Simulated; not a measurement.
Start from `O=C[SiH2][SiH2]F` and change one atom or group to get `O=C[SiH2][SiH2][SiH3]`.

PBE0-D4/def2-TZVP geometries, multiplicity 1. Each molecule was computed in one conformer, which needn't be the lowest.

```
                                          property  `O=C[SiH2][SiH2]F`
             HOMO energy (ωB97M-V/def2-TZVPP) / eV               -9.61
           HOMO–LUMO gap (ωB97M-V/def2-TZVPP) / eV               10.05
size of the dipole moment (ωB97M-V/def2-TZVPP) / D                1.88
              HOMO–LUMO gap (PBE0/def2-TZVPP) / eV                5.47
  size of the dipole moment (B3LYP/def2-TZVPP) / D                1.86
                 LUMO energy (PBE/def2-TZVPP) / eV               -3.01
```

Q: What does the change do to each property? (Estimate.)

A: Computed: 
```tsv
property	`O=C[SiH2][SiH2][SiH3]`	shift
HOMO energy (ωB97M-V/def2-TZVPP) / eV	-9.43	0.18
HOMO–LUMO gap (ωB97M-V/def2-TZVPP) / eV	9.92	-0.13
size of the dipole moment (ωB97M-V/def2-TZVPP) / D	1.84	-0.04
HOMO–LUMO gap (PBE0/def2-TZVPP) / eV	5.42	-0.05
size of the dipole moment (B3LYP/def2-TZVPP) / D	1.82	-0.04
LUMO energy (PBE/def2-TZVPP) / eV	-2.91	0.10
```

With PBE0 the HOMO rises by 0.15 eV and the LUMO rises by 0.09 eV, so the gap narrows by about 0.06 eV. PBE moves the HOMO by 0.10 eV and ωB97M-V by 0.18 eV. Dipoles are sizes alone; their direction can turn.

B3LYP here is the variant with VWN-RPA as its local correlation; programs differ in this.

Positive LUMOs are unbound, so they and the gaps depend on the basis.

Wall times of runs on species here (10 to 13 atoms): PBE0-D4/def2-TZVPP single point (2 runs), 2.8 to 5.5 s each; wB97M-V/def2-TZVPP single point (2 runs), 11 to 20 s each; PBE0-D4/def2-TZVP relaxation (2 runs), 33 s to 2.3 min each. They ran on 4 threads of Arm Neoverse V1. The hosts were shared, and the program was a development build.
